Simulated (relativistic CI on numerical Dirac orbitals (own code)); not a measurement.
**Forbidden lines of Cf³⁶⁺**

Method of calculation: Dirac-Coulomb-Breit CI, separate exchange-only KLI orbitals for each configuration, QED by a radiative potential, unscaled Slater integrals (own radial code, finite nucleus).

Configurations in the expansion (outside the closed core [Kr] 4d10): 4f14 5s2, 4f14 5s 5p, 4f14 5s 5d, 4f14 5s 5f, 4f14 5p 5d, 4f13 5s2 5p, 4f14 5s 5g, 4f13 5s2 5d, 4f14 5p2, 4f13 5p3, 4f13 5p2 5d, 4f14 5d2, 4f13 5p 5d2, 4f13 5d3, 4f14 5f2, 4f13 5p 5f2, 4f13 5d 5f2. Double excitations out of closed p, d and f shells are left out; levels of such configurations are missing from the list, as are those of other unlisted configurations, and high levels can miss mixing partners.

| λ vac (nm) | Lower | Upper | Type | A (s⁻¹) | log gf |
| --- | --- | --- | --- | --- | --- |
| 2.8967 | 4f14 5p2 3P_0 [4] | 4f13 5p3 3F_2 [69] | E2 | 3.46e+07 | -4.66 |
| 2.9303 | 4f14 5s2 1S_0 [1] | 4f13 5s2 5p 3F_2 [29] | E2 | 3.42e+07 | -4.66 |
| 3.0131 | 4f14 5p2 3P_1 [7] | 4f13 5p3 3F_2 [86] | E2 | 6.99e+07 | -4.32 |
| 3.0139 | 4f14 5p2 3P_1 [7] | 4f13 5p3 3F_3 [85] | E2 | 1.08e+08 | -3.99 |
| 3.0221 | 4f14 5p2 1D_2 [8] | 4f13 5p3 3F_2 [86] | E2 | 7.15e+06 | -5.31 |
| 3.0292 | 4f14 5p2 3P_0 [4] | 4f13 5p3 3D_2 [61] | E2 | 1.18e+08 | -4.09 |
| 3.0299 | 4f14 5p2 1D_2 [8] | 4f13 5p3 3F_4 [84] | E2 | 1.77e+07 | -4.66 |
| 3.0627 | 4f14 5s2 1S_0 [1] | 4f13 5s2 5p 1D_2 [22] | E2 | 1.25e+08 | -4.06 |
| 3.1689 | 4f13 5s2 5p 3G_4 [10] | 4f13 5p3 3G_5 [88] | E2 | 7.09e+05 | -5.93 |
| 3.1999 | 4f13 5s2 5p 3D_3 [9] | 4f13 5p3 5F_5 [83] | E2 | 6.86e+05 | -5.94 |
| 3.8406 | 4f14 5p2 3P_1 [7] | 4f13 5p3 3F_3 [70] | E2 | 9.72e+06 | -4.82 |
| 3.8551 | 4f14 5p2 3P_1 [7] | 4f13 5p3 3F_2 [69] | E2 | 1.66e+07 | -4.73 |
| 3.8552 | 4f14 5p2 1D_2 [8] | 4f13 5p3 3F_3 [70] | E2 | 1.31e+07 | -4.69 |
| 3.8699 | 4f14 5p2 1D_2 [8] | 4f13 5p3 3F_2 [69] | E2 | 6.58e+06 | -5.13 |
| 3.8839 | 4f14 5p2 1D_2 [8] | 4f13 5p3 3G_4 [68] | E2 | 2.16e+07 | -4.36 |
| 3.8952 | 4f14 5p2 3P_1 [7] | 4f13 5p3 3D_1 [67] | E2 | 2.09e+07 | -4.85 |
| 4.3893 | 4f13 5s2 5p 3G_4 [10] | 4f13 5p3 3F_4 [66] | E2 | 6.19e+05 | -5.79 |
| 4.4135 | 4f13 5s2 5p 3G_4 [10] | 4f13 5p3 3F_3 [63] | E2 | 8.47e+05 | -5.76 |
| 4.4272 | 4f13 5s2 5p 3G_5 [21] | 4f13 5p3 3G_5 [88] | E2 | 7.28e+05 | -5.63 |
| 4.4332 | 4f13 5s2 5p 3F_2 [12] | 4f13 5p3 3G_4 [68] | E2 | 8.99e+05 | -5.62 |
| 4.4341 | 4f13 5s2 5p 3D_3 [9] | 4f13 5p3 3G_5 [60] | E2 | 7.82e+05 | -5.60 |
| 10.755 | 4f13 5s2 5p 3D_3 [9] | 4f13 5s2 5p 3F_4 [24] | E2 | 8.57e+05 | -4.87 |
| 10.755 | 4f13 5s2 5p 3D_3 [9] | 4f13 5s2 5p 3F_4 [24] | M1 | 2.64e+06 | -4.39 |
| 10.778 | 4f13 5s2 5p 3G_3 [11] | 4f13 5s2 5p 3F_3 [30] | E2 | 1.17e+06 | -4.85 |
| 10.778 | 4f13 5s2 5p 3G_3 [11] | 4f13 5s2 5p 3F_3 [30] | M1 | 3.51e+06 | -4.37 |
| 10.808 | 4f13 5s2 5p 3G_4 [10] | 4f13 5s2 5p 3F_4 [24] | E2 | 1.06e+06 | -4.78 |
| 10.808 | 4f13 5s2 5p 3G_4 [10] | 4f13 5s2 5p 3F_4 [24] | M1 | 3.66e+06 | -4.24 |
| 10.897 | 4f13 5s2 5p 3D_3 [9] | 4f13 5s2 5p 1F_3 [23] | M1 | 4.66e+06 | -4.24 |
| 10.903 | 4f13 5s2 5p 3F_2 [12] | 4f13 5s2 5p 3F_3 [30] | M1 | 2.67e+06 | -4.48 |
| 11.015 | 4f13 5s2 5p 3G_3 [11] | 4f13 5s2 5p 3G_4 [28] | M1 | 6.19e+06 | -3.99 |
| 11.018 | 4f13 5s2 5p 3F_2 [12] | 4f13 5s2 5p 3F_2 [29] | M1 | 4.62e+06 | -4.38 |
| 11.073 | 4f14 5s 5p 3P°_0 [2] | 4f14 5s 5p 3P°_2 [5] | E2 | 7.46e+05 | -5.16 |
| 11.093 | 4f13 5s2 5p 3D_3 [9] | 4f13 5s2 5p 3G_5 [21] | E2 | 1.22e+06 | -4.61 |
| 11.146 | 4f13 5s2 5p 3F_2 [12] | 4f13 5s2 5p 3G_4 [28] | E2 | 1.10e+06 | -4.73 |
| 11.149 | 4f13 5s2 5p 3G_4 [10] | 4f13 5s2 5p 3G_5 [21] | E2 | 4.75e+05 | -5.01 |
| 11.149 | 4f13 5s2 5p 3G_4 [10] | 4f13 5s2 5p 3G_5 [21] | M1 | 6.08e+06 | -3.90 |
| 11.367 | 4f13 5s2 5p 3F_2 [12] | 4f13 5s2 5p 3D_1 [27] | M1 | 5.84e+06 | -4.47 |
| 11.416 | 4f13 5p3 3D_2 [61] | 4f13 5p3 3F_2 [86] | M1 | 4.05e+06 | -4.40 |
| 11.460 | 4f13 5p3 3G_5 [60] | 4f13 5p3 3F_4 [84] | M1 | 4.39e+06 | -4.11 |
| 11.497 | 4f13 5p3 3G_5 [60] | 4f13 5p3 5F_5 [83] | M1 | 7.73e+06 | -3.77 |
| 11.546 | 4f13 5p3 3F_3 [63] | 4f13 5p3 3F_2 [86] | M1 | 7.03e+06 | -4.15 |
| 11.662 | 4f13 5p3 3F_3 [63] | 4f13 5p3 3F_4 [84] | M1 | 4.91e+06 | -4.04 |
| 11.685 | 4f14 5s 5p 3P°_1 [3] | 4f14 5s 5p 3P°_2 [5] | E2 | 9.54e+05 | -5.01 |
| 11.685 | 4f14 5s 5p 3P°_1 [3] | 4f14 5s 5p 3P°_2 [5] | M1 | 5.69e+06 | -4.23 |
| 11.873 | 4f13 5p3 3F_4 [66] | 4f13 5p3 5F_5 [83] | M1 | 3.30e+06 | -4.12 |

Terms are leading LS components. Brackets give the number of a level in order of energy, since labels repeat. The list gives strong lines, with weight on those to low levels, among the lowest 200 of 3180 levels, so that lines to higher ones, which can be the strongest, are missing. Levels whose partners in the same complex of configurations lie outside the list can be far off, and so can their lines. Rates are taken at the computed energies, electric ones in the length gauge.

At this charge energies of transitions that change n are usually good to better than 1 %, and those within a shell (Δn = 0) to a few per cent.

LS names give the leading component of a level, which can be under half, so a name can repeat, a term be missing and a line seem to break the LS rules.

The calculation behind this took 2.5 s (wall time) on one thread of Arm Neoverse V2. The host was shared with other jobs, which can slow a run.
